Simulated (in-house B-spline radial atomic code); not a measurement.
**RPA and G0W0 on r2SCAN: At6+**

Configuration [Xe] 4f14 5d10 6s1, highest spin, mean-field start r2SCAN. Computed with a B-spline radial code for spherical atoms: all electrons, scalar-relativistic (spin-free one-electron X2C), finite nucleus, each spin shell either full or empty, empty states to l = 9 with an (l + 1/2)⁻⁴ tail; G0W0 by contour deformation at full frequency.

Without the two-electron picture change, the correlation of inner shells comes somewhat too large for so heavy an element.

Command:
```bash
python run_gw.py task.json out
```
Settings (radii: box in bohr, nucleus in fm):
```
Z                        85
electrons                79
configuration            [Xe] 4f14 5d10 6s1
hamiltonian              x2c
method                   r2scan
lmax                     9
rms_radius               5.53912
spin_polarised           True
box_radius               9.29
intervals                66
ion_configuration        [Xe] 4f14 5d10
```

Time taken, with all properties: 12 s on 1 thread of AMD EPYC 7R43 64-Core Processor (shared host).

Energies (hartree):

| term | value |
| --- | --- |
| mean-field total | -22865.86094 |
| Hartree-Fock functional on these orbitals | -22859.66165 |
| direct second order | -8.0496 |
| second-order exchange | 1.9934 |
| SOSEX correction | 1.8909 |

Problem. What is the RPA correlation energy, and what remains with SOSEX?

Solution. RPA gives -7.1644 hartree (-2.47 eV per electron); RPA + SOSEX gives -5.2736, and the second-order doubles -6.0562 hartree (no singles). SOSEX takes back 26 % of the RPA value.

Quasi-particle levels (eV):

| level | occupied | mean field | Σx - vxc | Σc | QP weight | G0W0 |
| --- | --- | --- | --- | --- | --- | --- |
| 6s up | yes | -81.92 | -3.60 | ? | ? | ? |
| 5d down | yes | -108.64 | -9.19 | -0.20 | 0.961 | -118.03 |
| 5d up | yes | -109.18 | -9.18 | -0.14 | 0.948 | -118.50 |
| 6s down | no | -79.48 | 8.21 | -3.20 | 0.968 | -74.47 |

G0W0 = mean field + (Σx - vxc) + Σc, with Σc (partial-wave tail included) taken at the quasi-particle energy. Only the outer levels were computed. Levels of low weight are left out.

Problem. Where does G0W0 put 6s up?

Solution. At -87.92 eV, with Σc = -2.40 eV and a quasi-particle weight of 0.974. The tabulated removal energy is 85.1 ± 2 eV (NIST, tabulated theory); the calculation leaves out spin-orbit coupling, Breit and QED terms, and what these don't explain is the method's own error.

Problem. What does it cost to remove one electron (to [Xe] 4f14 5d10) by differences of total energies, each species on its own start (correlation terms add to the Hartree-Fock functional)?

Solution. r2SCAN 87.41 eV, Hartree-Fock functional 85.11 eV, + RPA 87.67 eV, + RPA + SOSEX 86.96 eV, + second order 88.21 eV. Tabulated: 85.1 ± 2 eV (NIST, tabulated theory); the calculation leaves out spin-orbit coupling, Breit and QED terms, and what these don't explain is the method's own error.
